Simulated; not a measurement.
Results of a calculation; reference values are marked as such.
Species: Mn4+. Configuration: [Ne] 3p6 3d3 4p2 (not the ground configuration).

Code: a radial shooting solver on a logarithmic mesh with Libxc functionals. Model: non-relativistic Kohn-Sham, AM05, spin-polarised, spherical densities, point nucleus; open shells are filled with parallel spins first.

Energy parts (hartree):
| part | energy |
|---|---|
| total | -1136.51875 |
| kinetic | 1135.36606 |
| electron-nucleus | -2643.34479 |
| Hartree | 418.25153 |
| exchange-correlation | -46.79155 |

Orbitals (lengths in bohr, moments of r in powers of bohr):
\begin{tabular}{lrrr}
orbital & occ. & eigenvalue (hartree) & <1/r> \\ \hline
1s up & 1 & -237.0663 & 24.49 \\
1s down & 1 & -237.0593 & 24.49 \\
2s up & 1 & -30.15691 & 5.213 \\
2s down & 1 & -30.07013 & 5.225 \\
2p up & 3 & -26.33974 & 5.166 \\
2p down & 3 & -26.27083 & 5.176 \\
3p up & 3 & -4.87900 & 1.636 \\
3p down & 3 & -4.69603 & 1.623 \\
3d up & 3 & -3.04693 & 1.425 \\
3d down & 0 & -2.85806 & 1.413 \\
4p up & 2 & -1.55102 & 0.6208 \\
\end{tabular}

The highest occupied level is 4p up at -42.205 eV. The configuration is held as typed, so some empty levels lie below it. Summed over all electrons, <r^2> = 18.84 bohr^2, which gives a Langevin (diamagnetic) susceptibility term of -14.9 x 10^-6 cm^3/mol. The density falls to 0.001 e/bohr^3 at r = 3.59 bohr. The spin density at the nucleus is -2.122 e/bohr^3 (1s -0.232, 2s -1.890), a Fermi contact field of -111 T. Virial ratio -V/T = 2.00102. The electron density at the nucleus is 1.04e+04 e/bohr^3.

Run on one thread of a shared host, so times are rough (Arm Neoverse N1): 0.15 s of CPU time, 0.15 s wall, 13 iterations on 2476 mesh points.
